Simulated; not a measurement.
The gradient vanishes at this geometry of [AlH3]+ (point group C2v).

```xyz
4

Al    -0.1595     0.2722     0.0250
H      1.3345    -0.4785    -0.0860
H     -0.9231     1.6007     0.1462
H     -0.2519    -1.3944    -0.0852
```
Charge +1, spin multiplicity 2.

### Question
Is this stationary point a minimum or a saddle point for Hartree-Fock/def2-TZVP, unrestricted as run? Give the evidence from the Hessian.

### Answer
First-order saddle, 370i cm⁻¹. Modes (cm⁻¹): 370i, 530, 764, 976, 1632, 2183. The lowest imaginary mode moves mainly H3, H2, H4. Stepping along it and relaxing lowers the energy by 5.14 kcal/mol: one Al–H bond breaks, leaving an H atom loosely bound to AlH2+ in a T-shaped complex (that point against this one: Al–H 1.54/2.25 against 1.54/1.67/1.68 Å; sorted bond angles differing by up to 51°, perhaps another electronic state), and the point group is then C2v (minimum). At the final point <S²> = 0.75.
